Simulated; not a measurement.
Reactions of ClFH$_{4}$SiSn, SMILES `[F][SnH]([SiH3])[Cl]`.

Gas-phase electronic energies from the program, PBE0-D4/def2-TZVP geometries. CBS: MP2 limit from def2 TZ/QZ plus the TZ coupled-cluster correction, frozen cores. This one scheme is used for every species, atoms too. DFT in def2-TZVPP. No spin–orbit coupling; open shells (•) take unrestricted orbitals. Spin–orbit coupling would lower the free atoms: a little for Cl. Elements past krypton have def2 core potentials. For I, Sb, Sn outer-core shells are correlated without core-valence functions, so the limit isn't a true one: a few kJ/mol of doubt a bond, and 10 to 20 or more in all where bonds break to atoms. Each species was taken in one conformer, which may not be the lowest.

| reaction | r2SCAN-D4 (kJ/mol) | B2PLYP (kJ/mol) | ωB97X-V (kJ/mol) | CCSD/CBS(def2) (kJ/mol) | CCSD(T)/CBS(def2) (kJ/mol) |
| --- | --- | --- | --- | --- | --- |
| `[F][SnH]([SiH3])[Cl]` + `S[CH2][SbH2]` → `[SiH3][CH2][SbH2]` + `[F][SnH]([SH])[Cl]` | -94 | -92 | -90 | -94 | -95 |
| `[F][SnH]([SiH3])[Cl]` + `CO[Si](N)(F)F` → `C[O][SnH]([F])[Cl]` + `N[Si](F)(F)[SiH3]` | 137 | 139 | 133 | 141 | 136 |
| `[F][SnH]([SiH3])[Cl]` + H₂ → `[SiH3][SnH2][Cl]` + H–F | 51 | 45 | 45 | 37 | 41 |
| `[F][SnH]([SiH3])[Cl]` + `OCN[SiH2]F` → `F[SiH2]N[SiH3]` + `O[CH2][SnH]([F])[Cl]` | -29 | -36 | -32 | -40 | -40 |
| `[F][SnH]([SiH3])[Cl]` + HCl → `[SiH3][SnH]([Cl])[Cl]` + H–F | -31 | -30 | -29 | -38 | -39 |
| `[F][SnH]([SiH3])[Cl]` + `OC(F)(F)F` → `[F][SnH]([Cl])[O]C(F)(F)F` + SiH₄ | 8 | 5 | 2 | 4 | 3 |
| `[F][SnH]([SiH3])[Cl]` + H–F → `[F][SnH]([F])[SiH3]` + HCl | 30 | 29 | 29 | 37 | 37 |
| `[F][SnH]([SiH3])[Cl]` + `CI` → `[CH3][SnH]([SiH3])[Cl]` + `FI` | 185 | 185 | 179 | 183 | 181 |
| `[F][SnH]([SiH3])[Cl]` → Cl• + `[F][SnH][SiH3]`• | 386 | 377 | 397 | 393 | 403 |
| `[F][SnH]([SiH3])[Cl]` + CH₃OH → `C[O][SnH]([F])[Cl]` + SiH₄ | 7 | 3 | 4 | 5 | 3 |

Largest T1 diagnostic: 0.016, for `[F][SnH][SiH3]`•.

Wall times of runs on species here (2 to 11 atoms): PBE0-D4/def2-TZVPP single point (24 runs), 0.05 to 5.5 s each on 2 to 4 threads, plus one NVIDIA H100 GPU for one of the runs; PBE0-D4/def2-TZVP vibrational analysis (22 runs), 0.15 s to 4.8 min each on 2 to 4 threads, plus one NVIDIA H100 GPU for one of the runs. They ran on various AMD EPYC, Arm Neoverse and Intel Xeon processors (where recorded). Some hosts and some GPUs were shared with other jobs. The program was a development build.
